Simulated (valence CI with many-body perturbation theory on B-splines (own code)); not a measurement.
**No LXII: fill in the table**

Calculated by configuration interaction combined with many-body perturbation theory (CI+MBPT): five valence electrons over a frozen Dirac-Fock core [Kr], a basis of 7 s, 7 p, 8 d, 6 f, 4 g, 1 h functions for each j, with the one-electron correlation potential Σ1, the two-electron term Σ2, the three-electron term Σ3, Breit, model QED; selected CI, second order for the rest (own B-spline code, finite nucleus).

The last digits are not significant, and no measured levels were compared; by estimate large intervals hold to a few tenths of a per cent, small ones and those within an open d or f shell to about a per cent. The list stops below the first excitations out of the core. Only levels of the ground parity were solved; by the run's estimate the other parity begins above the list, which can be wrong where configurations are misplaced.

| Level | E (cm⁻¹) |
| --- | --- |
| (4d3/2^4 4d5/2) J=5/2 | 0 |
| (4d3/2^3 4d5/2^2) J=5/2 [a] | 720250 |
| (4d3/2^3 4d5/2^2) J=7/2 [a] | 775430 |
| (4d3/2^3 4d5/2^2) J=3/2 [a] | 784870 |
| (4d3/2^3 4d5/2^2) J=11/2 | ? |
| (4d3/2^3 4d5/2^2) J=9/2 | 812300 |
| (4d3/2^3 4d5/2^2) J=5/2 [b] | 832040 |
| (4d3/2^3 4d5/2^2) J=7/2 [b] | 850950 |
| (4d3/2^3 4d5/2^2) J=1/2 | ? |
| (4d3/2^3 4d5/2^2) J=3/2 [b] | ? |
| (4d3/2^2 4d5/2^3) J=5/2 [a] | 1488400 |
| (4d3/2^2 4d5/2^3) J=7/2 [a] | ? |
| (4d3/2^2 4d5/2^3) J=11/2 | 1540700 |
| (4d3/2^2 4d5/2^3) J=9/2 [a] | 1548400 |
| (4d3/2^2 4d5/2^3) J=13/2 | 1569600 |
| (4d3/2^2 4d5/2^3) J=1/2 [a] | 1570000 |
| (4d3/2^2 4d5/2^3) J=3/2 [a] | ? |
| (4d3/2^2 4d5/2^3) J=5/2 [b] | 1583000 |
| (4d3/2^2 4d5/2^3) J=9/2 [b] | 1612700 |
| (4d3/2^2 4d5/2^3) J=7/2 [b] | ? |

Levels are named by their leading jj configuration (3d3/2^4 stands for four electrons in 3d with j = 3/2), which in mixed levels can hold well under half, so a name can repeat and another be missing. Letters in brackets count levels of one name in rising energy.

The levels stand in rising order. What does the calculation give for the missing energies?

(4d3/2^3 4d5/2^2) J=11/2 786430; (4d3/2^3 4d5/2^2) J=1/2 856420; (4d3/2^3 4d5/2^2) J=3/2 [b] 945940; (4d3/2^2 4d5/2^3) J=7/2 [a] 1534800; (4d3/2^2 4d5/2^3) J=3/2 [a] 1579600; (4d3/2^2 4d5/2^3) J=7/2 [b] 1623200.

Timing: the run behind this took 3 min of wall time on one thread of Arm Neoverse V2. The host was shared with other jobs.
